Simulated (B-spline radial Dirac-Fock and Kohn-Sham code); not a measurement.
Magnetic form factor of the 3d shell of Mt⁸⁶⁺

System: meitnerium as Mt⁸⁶⁺, configuration [Ar] 3d5 (predicted ground configuration).

Input file task.json (cfg lists n, l and occupation; rrms is the nuclear radius in fm):

```json
{"items": [{
  "Z": 109,
  "q": 86,
  "cfg": [[1, 0, 2], [2, 0, 2], [2, 1, 6], [3, 0, 2], [3, 1, 6], [3, 2, 5]],
  "A": 277,
  "rrms": 6.0196,
  "do": ["scatter"],
  "s": [0.0, 0.06, 0.07, 0.08, 0.1, 0.13, 0.16, 0.2, 0.25, 0.3, 0.38, 0.47, 0.58, 0.71, 0.88, 1.09, 1.35, 1.67, 2.07, 2.56, 3.17, 3.92, 4.86],
  "pz": [0, 0.1, 0.2, 0.3, 0.4, 0.5, 0.6, 0.8, 1.0, 1.2, 1.4, 1.6, 1.8, 2.0, 2.5, 3.0, 4.0, 5.0, 7.0, 10.0, 15.0, 20.0, 30.0, 40.0, 60.0, 100.0],
  "hv_scatter": [1000, 2000, 5000, 10000, 20000, 30000, 500000, 1000000]
}]}
```

Launch: `python xray_run.py task.json out`

These are calculated numbers from a radial B-spline solver; the model is relativistic Hartree-Fock (Dirac-Fock) wave functions, averaged over the configuration. ⟨j_K⟩ is the integral of the 3d radial density with the spherical Bessel function j_K(4πsr), s = sin θ/λ.

```
s (Å⁻¹)    ⟨j0⟩    ⟨j2⟩    ⟨j4⟩
      0  1.0000  0.0000  0.0000
   0.06  0.9997  0.0001  0.0000
   0.07  0.9995  0.0002  0.0000
   0.08  0.9994  0.0002  0.0000
    0.1  0.9991  0.0004  0.0000
   0.13  0.9984  0.0006  0.0000
   0.16  0.9976  0.0010  0.0000
    0.2  0.9962  0.0015  0.0000
   0.25  0.9941  0.0024  0.0000
    0.3  0.9915  0.0034  0.0000
   0.38  0.9864  0.0054  0.0000
   0.47  0.9793  0.0083  0.0000
   0.58  0.9686  0.0125  0.0001
   0.71  0.9533  0.0185  0.0001
   0.88  0.9292  0.0279  0.0003
   1.09  0.8935  0.0416  0.0008
   1.35  0.8413  0.0611  0.0017
```

Radial moments of the shell: ⟨r²⟩ = 0.01287, ⟨r⁴⟩ = 0.0002777, ⟨r⁶⟩ = 9.025e-06 in powers of bohr.
